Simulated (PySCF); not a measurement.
**Computed structure and properties of ThO2**

System: ThO2 (singlet); start: displaced along the imaginary mode (C2v). Method: PySCF 2.14.0, RKS PBE0, Th Stuttgart RSC 1997 with ECP60, O def2-SVP; non-relativistic Hamiltonian with scalar-relativistic core potentials where named; density fitting; no spin-orbit coupling.

Input of the relaxation:

```python
mol = gto.M(atom='''
Th     0.00195     0.03441    -0.00000
O     -0.01413    -0.24960     1.88549
O     -0.01413    -0.24960    -1.88549''',
    basis={'Th': 'Stuttgart RSC 1997', 'O': 'def2-SVP'},
    ecp={'Th': 'Stuttgart RSC 1997'},
    charge=0, spin=0)
mf = dft.RKS(mol, xc='PBE0')
mf.grids.atom_grid = (50, 194)  # f atoms: unpruned, at least (60, 302)
mf = mf.density_fit()  # fitting sets: Th AutoAux, O def2-universal-JKFIT
mf.conv_tol = 1e-08; mf.max_cycle = 55
mf.kernel(dm0)  # dm0: converged density of the start geometry
# quasi-Newton relaxation in Cartesian coordinates to a largest gradient under 0.00045 Eh/bohr, steps kept in the point group
```

Run from Python with OMP_NUM_THREADS=2; the lines above give its settings. Where DIIS fails, smearing, a level shift and second-order steps follow.
It took 52 s on 2 threads of Intel(R) Xeon(R) Platinum 8375C CPU @ 2.90GHz (Ice Lake) (shared host), from the converged density of the start.

Course of the relaxation:

```
step  energy above end (eV)  largest force component within the symmetry (eV/Å)
   0                 0.3230                                               0.746
   1                 0.2853                                               0.446
   2                 0.1961                                               0.771
   3                 0.0954                                               0.458
   4                 0.0473                                               0.654
   5                 0.0319                                               0.846
   6                 0.0124                                               0.504
   7                 0.0003                                               0.024
   8                 0.0000                                               0.031
   9                 0.0000                                               0.005
```

Relaxed geometry (C2v):

```xyz
3

Th    0.0276    0.4884    0.0000
O    -0.0270   -0.4766    1.6231
O    -0.0270   -0.4766   -1.6231
```

| contact | Å |
| --- | --- |
| Th1–O2 (O) | 1.889 |
| Th1–O3 (O) | 1.889 |

On the finer grid (75, 302):

- HOMO: -6.60 eV
- LUMO: -2.26 eV
- Dipole about the centre of mass: 6.78 D
- Set of Mulliken populations of Th1 outside the core potential: s 4.07, p 12.06, d 11.84, f 1.03
- D3(BJ) dispersion energy (not in the energies): -0.049 eV

| atom | Mulliken (e) | Löwdin (e) | spin (e) |
| --- | --- | --- | --- |
| Th1 | 1.00 | 0.00 | 0.00 |
| O2 | -0.50 | 0.00 | 0.00 |
| O3 | -0.50 | 0.00 | 0.00 |

A rough frequency check found all modes real, so this is a minimum.

Rigid scan of O along the line from its metal:

```csv
distance to O2 (Å),energy (eV)
1.59,2.613
1.69,0.991
1.79,0.214
1.89,0.000
1.99,0.162
2.09,0.568
2.19,1.124
2.34,2.102
```

One start shape was tried, so this needn't be the lowest isomer.
